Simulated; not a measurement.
Consider the redistribution: `[F][AlH][SeH]` + `O=C[SiH2][SiH2][AlH2]` → `[F][AlH][SiH2][SiH2][AlH2]` + `O=C[SeH]`.

Computed with an electronic-structure code on PBE0-D4/def2-TZVP structures; ΔE is electronic, products minus reactants. CBS: MP2 limit from def2 TZ/QZ plus the TZ coupled-cluster correction, frozen cores. DFT in def2-TZVPP. B3LYP here is the variant with VWN-RPA as its local correlation; programs differ in this. For Se outer-core shells are correlated without core-valence functions, which leaves a few kJ/mol of doubt a bond. Scalar relativity is left out up to krypton. Each species was taken in one conformer, which may not be the lowest. Close contacts that the SMILES don't draw, and that count in the energies: Al···F 1.96 Å in `[F][AlH][SiH2][SiH2][AlH2]`.

| level | ΔE (kJ/mol) | difference from CCSD(T)/CBS |
| --- | --- | --- |
| PBE-D4 | 14.9 | -24.4 |
| PBE0-D4 | 22.9 | -16.4 |
| B3LYP-D4 | 32.8 | -6.5 |
| ωB97X-V | 34.3 | -5.0 |
| ωB97M-V | 35.8 | -3.5 |
| PBE | 20.1 | -19.2 |
| r2SCAN | 22.9 | -16.4 |
| PBE0 | 27.3 | -12.0 |
| B3LYP | 41.6 | 2.3 |
| HF/def2-TZVPP | 72.8 | 33.5 |
| CCSD/def2-TZVPP | 42.9 | 3.6 |
| CCSD(T)/def2-TZVPP | 35.9 | -3.4 |
| HF/def2-QZVPP | 72.2 | 32.9 |
| SCS-MP2/def2-QZVPP | 47.5 | 8.2 |
| HF/CBS(def2) | 72.1 | 32.8 |
| MP2/CBS(def2) | 43.6 | 4.3 |
| CCSD(T)/CBS | 39.3 | 0 |

Largest T1 diagnostic among the species: 0.016.

From PBE to PBE0 (25 % exact exchange), in def2-TZVPP and without D4, ΔE moves by +7.2 kJ/mol. The D4 term adds −8.8 kJ/mol with B3LYP and −4.4 kJ/mol with PBE0; it sums over pairs of atoms, weighted by their polarisabilities, and B3LYP, whose exchange is more repulsive, gets the larger term. In def2-TZVPP, CCSD(T) changes the Hartree–Fock value by −36.9 kJ/mol (the triples alone add −7.0 kJ/mol) and MP2 changes it by −32.6 kJ/mol.

CCSD(T)/CBS has its own doubt, a few kJ/mol and more with outer-core shells, so smaller differences from it don't rank the levels.

Wall times of runs on species here (5 to 12 atoms): PBE-D4/def2-TZVPP single point (4 runs), 1.8 to 4 s each on 2 to 4 threads; wB97X-V/def2-TZVPP single point (4 runs), 3.8 to 13 s each on 2 to 4 threads; MP2/def2-QZVPP single point (4 runs), 11 to 34 s each on 2 to 4 threads; CCSD(T)/def2-TZVPP single point (4 runs), 4.8 s to 3.5 min each on 2 to 4 threads, plus one NVIDIA H100 GPU for one of the runs. They ran on various AMD EPYC and Arm Neoverse processors (where recorded). Some hosts and some GPUs were shared, and the program was a development build.
